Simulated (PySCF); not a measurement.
Species: C2H6F2GeS.
Structure used (PBE0-D3(BJ)/def2-SVP), in Å, numbered top down from 1:
```xyz
12
C2H6F2GeS angstrom
C      2.484   -0.227    0.207
S      0.962   -0.389   -0.779
Ge    -0.530    0.379    0.670
C     -2.307   -0.086   -0.091
F     -2.512   -1.419    0.014
F     -3.270    0.549    0.625
H      2.421   -0.802    1.141
H      3.295   -0.643   -0.406
H      2.718    0.824    0.430
H     -0.368   -0.321    2.031
H     -0.431    1.908    0.832
H     -2.424    0.199   -1.153
```

All values: PBE0/pcSseg-1 and B3LYP/def2-SVPD (PySCF, non-relativistic), on one gas-phase PBE0-D3(BJ)/def2-SVP geometry that isn't relaxed in the solvent. The solvent is an IEF-PCM continuum (Bondi radii, 1.10 Å for H, scaled by 1.2). Only the electrostatic response of the medium enters. Spin–orbit coupling is left out although an atom past zinc is present.

Gas phase at PBE0/pcSseg-1: HOMO -7.06 eV, LUMO -0.14 eV, dipole 2.44 D.

What does the continuum do to the energy, the frontier levels and the dipole at PBE0/pcSseg-1 in benzene and tetrahydrofuran?

```csv
solvent,ε,E(solvent) − E(gas) (kcal/mol),polarisation term (kcal/mol),distortion of the solute (kcal/mol),HOMO (eV),LUMO (eV),dipole (D)
benzene,2.271,-2.13,-2.27,0.14,-7.00,-0.02,2.71
tetrahydrofuran,7.426,-3.92,-4.38,0.46,-7.00,0.04,2.93
```

The first energy column is the sum of the next two and covers electrostatics alone. From benzene to tetrahydrofuran the lowering changes by a factor 1.84, Onsager's factor (ε − 1)/(2ε + 1) by 1.77 and ε itself by 3.3.

Which radius a makes the point-dipole formula ΔE = −[(ε − 1)/(2ε + 1)]·μ²/a³ give the value in tetrahydrofuran, with the gas-phase dipole?

μ = 0.961 au and |ΔE| = 0.00625 Eh give a = 2.07 Å; the farthest nucleus lies 3.43 Å from the centroid of the nuclei, so such a sphere wouldn't even hold the nuclei. The formula assumes a rigid point dipole at the centre of a sphere.

Give the dipole vector in the frame of the coordinates (D, pointing from negative to positive charge), gas and tetrahydrofuran.

Gas (2.09, 1.15, 0.52), solvent (2.42, 1.47, 0.75). Its length changes by +20 % and its direction by 4°.

Which Mulliken charges (PBE0/pcSseg-1) respond most in benzene (means over atoms taken as equivalent)?

```csv
atoms,environment,gas (e),solvent (e),change
S2,sulfur bonded to C and Ge,-0.227,-0.256,-0.029
H12,methine hydrogen,+0.117,+0.129,+0.012
F5/F6,fluorine of a CF2 group,-0.296,-0.303,-0.007
Ge3,"germanium bonded to C, S and 2 H",+0.302,+0.307,+0.005
H7/H8/H9,methyl hydrogen,+0.160,+0.166,+0.006
H10/H11,Ge–H hydrogen,+0.019,+0.024,+0.005
C4,CHF2 carbon,+0.285,+0.282,-0.003
C1,S-methyl carbon,-0.403,-0.402,+0.001
```

Which Mayer bond orders change most in benzene?

| bond | length (Å) | gas | solvent | change |
| --- | --- | --- | --- | --- |
| S2–Ge3 | 2.217 | 1.026 | 1.016 | -0.010 |
| C1–S2 | 1.821 | 0.985 | 0.977 | -0.008 |
| C4–F5 | 1.353 | 0.922 | 0.915 | -0.007 |
| C4–F6 | 1.357 | 0.912 | 0.907 | -0.005 |
| Ge3–C4 | 1.989 | 0.874 | 0.872 | -0.002 |
| C1–H8 | 1.099 | 0.955 | 0.953 | -0.002 |
| Ge3–H11 | 1.541 | 0.925 | 0.927 | +0.002 |
| Ge3–H10 | 1.539 | 0.936 | 0.938 | +0.002 |

How do the nuclear quadrupole coupling constants eQVzz/h respond in benzene?

```
    nucleus  Q (barn)  gas (MHz)  solvent (MHz)  η gas  η solvent
  33S at S2  -0.06781      40.99          40.18   0.66       0.67
73Ge at Ge3    -0.196     -44.52         -45.84   0.42       0.45
```

Gas phase at B3LYP/def2-SVPD: HOMO -6.82 eV, LUMO -0.61 eV, dipole 2.48 D.

What does the continuum do to the energy, the frontier levels and the dipole at B3LYP/def2-SVPD in benzene?

```
solvent      ε  E(solvent) − E(gas) (kcal/mol)  polarisation term (kcal/mol)  distortion of the solute (kcal/mol)  HOMO (eV)  LUMO (eV)  dipole (D)
benzene  2.271                           -2.11                         -2.26                                 0.15      -6.76      -0.50        2.79
```

How does the static polarisability (B3LYP/def2-SVPD, frozen core, with the continuum's full static response) change?

```
 medium  isotropic (au)  principal values (au)  ⟨r²⟩ of the electrons (bohr²)
    gas            81.2       68.3, 76.5, 99.0                         1248.6
benzene            92.9      78.7, 88.4, 111.5                         1248.5
```

The isotropic value in benzene is 1.14 times the gas-phase one; no cavity-field correction is applied. ⟨r²⟩ is taken about the centre of nuclear charge.

Wall times with 12 atoms in the input: PBE0/pcSseg-1 NMR shielding (3 runs), 21 to 33 s each; TDDFT B3LYP/def2-SVPD (2 runs), 33 to 79 s each. They ran on one thread of Arm Neoverse V1. Each time covers all that its run computed. The hosts were shared, so the times are rough.
